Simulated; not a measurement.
Reactions of C2H7NSi (`C[SiH2]C=N`).

Gas-phase electronic energies from the program, PBE0-D4/def2-TZVP geometries. CCSD(T)/CBS adds triple-zeta CCSD(T) − MP2 to the extrapolated MP2 energy (def2 sets, frozen cores). This one scheme is used for every species. Functionals use def2-TZVPP. Elements past krypton have def2 core potentials. For W outer-core shells are correlated without core-valence functions, which leaves a few kJ/mol of doubt a bond. Each species was taken in one conformer, which may not be the lowest.

```json
{"reaction": "`C[SiH2]C=N` + NH₃ → `N=C[SiH2]N` + CH₄", "ωB97M-V (eV)": "-0.57"}
{"reaction": "`C[SiH2]C=N` + `BO` → `BOC=N` + `C[SiH3]`", "ωB97M-V (eV)": "0.18"}
{"reaction": "`C[SiH2]C=N` → `CN1C[SiH2]1`", "ωB97M-V (eV)": "0.75"}
{"reaction": "`C[SiH2]C=N` + `C=N` → `C=NC=N` + `C[SiH3]`", "ωB97M-V (eV)": "-0.04"}
{"reaction": "`C[SiH2]C=N` → `C=C(N)[SiH3]`", "ωB97M-V (eV)": "0.22"}
{"reaction": "`C[SiH2]C=N` + `C[N]=[W]([OH])(=[N]C)[O]C` → `C[N]=[W](=[N]C)([O]C)[O]C` + `N=C[SiH3]`", "ωB97M-V (eV)": "1.00"}
{"reaction": "`C[SiH2]C=N` + `N[SiH](N)F` → `CN[SiH](N)F` + `N=C[SiH3]`", "ωB97M-V (eV)": "0.89"}
```

**Question.** Give the CCSD(T)/CBS values in the same order. (Estimate.)

**Answer.** The calculation gave: -0.56, 0.24, 0.79, -0.02, 0.23, 0.99, 0.89 eV.

Largest T1 diagnostic: 0.018, for `C[N]=[W]([OH])(=[N]C)[O]C`.

Wall times of runs on species here (4 to 21 atoms): PBE0-D4/def2-TZVPP single point (16 runs), 0.25 to 13 s each on 2 to 4 threads, plus one NVIDIA H100 GPU for 2 of the runs; PBE0-D4/def2-TZVP vibrational analysis (14 runs), 1.7 s to 3 min each on 2 to 4 threads. They ran on various AMD EPYC, Arm Neoverse and Intel Xeon processors (where recorded). Some hosts and some GPUs were shared, and the program was a development build.
